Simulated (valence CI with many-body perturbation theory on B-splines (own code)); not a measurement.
## Energy levels of Cm90+

Calculated by relativistic CI+MBPT: four valence electrons over a frozen Dirac-Fock core [He], a basis of 11 s, 11 p, 10 d, 8 f, 5 g, 2 h functions for each j, with the one-electron correlation potential Σ1 (screened to all orders), the two-electron term Σ2, the three-electron term Σ3, Breit, model QED; selected single and double excitations, second order for the rest, scaled by the run's own slope (own B-spline code, finite nucleus).

No measured spectrum was set against this ion. As an estimate, large intervals hold to a few tenths of a per cent, small ones and those within an open d or f shell to about a per cent. Among the levels kept, up to 990 cm⁻¹ of a level comes from second order outside the variational space, and about a tenth of that is noise between levels of different J, which matters for small intervals.

Levels 136 to 160 of 160, with energies above the lowest level, (2s^2 2p1/2^2) J=0. "Leading %" is the weight of the configuration and term that name the level; weights of strongly mixed levels are sums over their largest components and can fall short. In the jj column 3d3/2^4 stands for four electrons in 3d with j = 3/2. Lifetimes count E1, E2, E3, M1 and M2 decay at the calculated energies, and are blank where another channel may lead or the interval is too uncertain; long ones can be off by a factor of two.

| No. | Configuration | Term | J | E (eV) | Leading % | Second component | Lifetime | Leading jj |
| --- | --- | --- | --- | --- | --- | --- | --- | --- |
| 136 | 2s²2p4d | ³F° | 3 | 27410 | 45 | 33 % 2s²2p4d ¹F° | 488 as | 2s^2 2p1/2 4d5/2 (100 %) |
| 137 | 2p³3p | ³P | 2 | 27419 | 26 | 13 % 2p³3p ¹D | 556 as | 2p1/2^2 2p3/2 3p3/2 (80 %) |
| 138 | 2s²2p4f | ³G | 3 | 27430 | 70 | 18 % 2s²2p4f ¹F | 730 as | 2s^2 2p1/2 4f5/2 (96 %) |
| 139 | 2s²2p4f | ³F | 2 | 27432 | 40 | 30 % 2s²2p4f ¹D | 636 as | 2s^2 2p1/2 4f5/2 (89 %) |
| 140 | 2p³3p | ³P | 0 | 27457 | 66 | 31 % 2p³3p ¹S | 856 as | 2p1/2^2 2p3/2 3p3/2 (97 %) |
| 141 | 2p³3d | ³D° | 2 | 27475 | 33 | 19 % 2p³3d ³F° | 1.30 fs | 2p1/2^2 2p3/2 3d3/2 (99 %) |
| 142 | 2p³3d | ³F° | 3 | 27483 | 27 | 22 % 2p³3d ³G° | 2.38 fs | 2p1/2^2 2p3/2 3d3/2 (98 %) |
| 143 | 2p³3d | ³D° | 1 | 27492 | 36 | 27 % 2p³3d ³P° | 656 as | 2p1/2^2 2p3/2 3d3/2 (99 %) |
| 144 | 2s²2p4f | ³G | 4 | 27499 | 40 | 32 % 2s²2p4f ¹G | 867 as | 2s^2 2p1/2 4f7/2 (97 %) |
| 145 | 2s²2p4f | ³D | 3 | 27499 | 53 | 29 % 2s²2p4f ³F | 868 as | 2s^2 2p1/2 4f7/2 (97 %) |
| 146 | 2p³3d | ³P° | 0 | 27503 | 65 | 23 % 2p³3d ⁵D° | 3.90 fs | 2p1/2^2 2p3/2 3d3/2 (99 %) |
| 147 | 2s2p²4p | ³P° | 2 | 27664 | 38 | 17 % 2s2p²4p ⁵P° | 5.98 fs | 2s 2p1/2^2 4p3/2 (100 %) |
| 148 | 2s2p²4p | ³D° | 1 | 27667 | 29 | 22 % 2s2p²4p ¹P° | 1.13 fs | 2s 2p1/2^2 4p3/2 (100 %) |
| 149 | 2s2p²4d | ³D | 1 | 27700 | 49 | 32 % 2s2p²4d ⁵F | 1.54 fs | 2s 2p1/2^2 4d3/2 (100 %) |
| 150 | 2s2p²4d | ³D | 2 | 27701 | 30 | 15 % 2s2p²4d ³F | 1.49 fs | 2s 2p1/2^2 4d3/2 (100 %) |
| 151 | 2p³3d | ³F° | 4 | 27809 | 51 | 22 % 2p³3d ⁵D° | 7.82 fs | 2p1/2^2 2p3/2 3d5/2 (97 %) |
| 152 | 2p³3d | ³D° | 2 | 27830 | 33 | 22 % 2p³3d ¹D° | 297 as | 2p1/2^2 2p3/2 3d5/2 (98 %) |
| 153 | 2p³3d | ³D° | 3 | 27845 | 39 | 12 % 2p³3d ³F° | 155 as | 2p1/2^2 2p3/2 3d5/2 (86 %) |
| 154 | 2s2p²4d | ³D | 3 | 27848 | 40 | 16 % 2s2p²4d ⁵D | 484 as | 2s 2p1/2^2 4d5/2 (100 %) |
| 155 | 2s2p²4d | ³D | 2 | 27856 | 27 | 24 % 2s2p²4d ³F | 481 as | 2s 2p1/2^2 4d5/2 (100 %) |
| 156 | 2s2p²4f | ³F° | 2 | 27867 | 46 | 30 % 2s2p²4f ⁵G° | 955 as | 2s 2p1/2^2 4f5/2 (99 %) |
| 157 | 2s2p²4f | ³F° | 3 | 27869 | 25 | 15 % 2s2p²4f ¹F° | 550 as | 2s 2p1/2^2 4f5/2 (89 %) |
| 158 | 2p³3d | ¹P° | 1 | 27872 | 31 | 28 % 2p³3d ³P° | 197 as | 2p1/2^2 2p3/2 3d5/2 (99 %) |
| 159 | 2s2p²4f | ³F° | 4 | 27936 | 40 | 16 % 2s2p²4f ⁵D° | 942 as | 2s 2p1/2^2 4f7/2 (98 %) |
| 160 | 2s2p²4f | ³F° | 3 | 27937 | 26 | 21 % 2s2p²4f ³G° | 839 as | 2s 2p1/2^2 4f7/2 (98 %) |

Time and hardware: the calculation behind this took 2.2 min of wall time on one thread of Intel Xeon Platinum 8259CL (Skylake/Cascade Lake). The host was shared with other jobs.
